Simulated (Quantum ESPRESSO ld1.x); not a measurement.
Q: All-electron atom: the fermium ion Fm2+ in [Rn] 5f12. Calculated with ld1.x of Quantum ESPRESSO 7.5: Dirac Kohn-Sham, revPBE, spin-unpolarised, spherical densities, point nucleus; open shells are shared between the two j in proportion to 2j + 1. Some entries of the table are withheld. Estimate them.

orbital,occ.,eigenvalue (eV),<r^2> (bohr^2)
1s1/2,2,-142585,0.0002039
2s1/2,2,-27520.5,0.002963
2p1/2,2,-26587.2,0.002003
2p3/2,4,-20731.1,0.003160
3s1/2,2,(1),0.01927
3p1/2,2,-6714.10,0.01718
3p3/2,4,-5335.11,0.02321
3d3/2,4,-4699.71,0.01722
3d5/2,6,-4435.34,0.01880
4s1/2,2,(2),0.08790
4p1/2,2,-1718.61,0.08685
4p3/2,4,-1344.27,0.1125
4d3/2,4,-1046.56,0.1096
4d5/2,6,-980.244,0.1173
4f5/2,6,-587.944,0.1062
4f7/2,8,-569.528,0.1098
5s1/2,2,-449.270,0.3595
5p1/2,2,(3),0.3837
5p3/2,4,(4),0.4981
5d3/2,4,(5),0.6027
5d5/2,6,(6),0.6500
6s1/2,2,-74.3851,1.759
6p1/2,2,(7),2.204
6p3/2,4,(8),3.164
5f5/2,5.14286,-20.5001,1.470
5f7/2,6.85714,-18.5333,1.598

A: 
(1) 3s1/2 eigenvalue (eV): -7134.54
(2) 4s1/2 eigenvalue (eV): -1911.87
(3) 5p1/2 eigenvalue (eV): -369.936
(4) 5p3/2 eigenvalue (eV): -273.127
(5) 5d3/2 eigenvalue (eV): -158.898
(6) 5d5/2 eigenvalue (eV): -144.623
(7) 6p1/2 eigenvalue (eV): -50.9945
(8) 6p3/2 eigenvalue (eV): -36.2519

Cost: the run behind this took 1.7 s of wall time on one thread (processor not recorded).
